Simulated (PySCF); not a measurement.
Compound: Hf(1,3-C5H3Me2)Cl3, C7H9Cl3Hf (singlet state).
SMILES: `C[c]12->[Hf+]345([Cl])([Cl])([Cl])<-[cH]1[cH]->3[c-]->4(C)[cH]->52`

The closed-shell ground state was solved at several levels (PySCF, density fitting, gas phase). Isolated species at its PBE0-D3(BJ)/def2-SVP geometry, gas phase. Atoms past krypton carry effective core potentials; spin–orbit coupling is left out.

```
                          level  basis functions  HOMO (eV)  LUMO (eV)  gap (eV)  dipole (D)
                B3LYP/def2-SVPD              328      -7.30      -1.88      5.42        4.67
PBE0/pcSseg-1 (def2-TZVP on Hf)              276      -7.55      -1.61      5.94        4.77
```

(1) Estimate the row for B3LYP/pcSseg-1 (def2-TZVP on Hf), a basis of 276 functions; the other rows only guide the guess.

(2) Over all these levels, which gives the widest orbital gap and which the narrowest?

(3) How far do the dipole and the HOMO energy spread over the levels?

Answers

(1) HOMO -7.29 eV, LUMO -1.78 eV, gap 5.51 eV, dipole 4.66 D.

(2) PBE0/pcSseg-1 (def2-TZVP on Hf) (global hybrid, 25 % exact exchange) has the widest, 5.94 eV, and B3LYP/def2-SVPD (global hybrid, 20 % exact exchange) the narrowest, 5.42 eV. Functional and basis both differ between the two, so the spread mixes both effects.

(3) The dipole runs from 4.66 to 4.77 D (mean 4.70 D) and the HOMO from -7.55 to -7.29 eV.

Wall time of the runs with 20 atoms in the input: B3LYP/pcSseg-1 Hf:def2-TZVP NMR shielding, 2.1 min; PBE0/pcSseg-1 Hf:def2-TZVP NMR shielding, 2.8 min; TDDFT B3LYP/def2-SVPD, 3.8 min. They ran on one thread of AMD EPYC. Each time covers all that its run computed. The hosts were shared, so the times are rough.
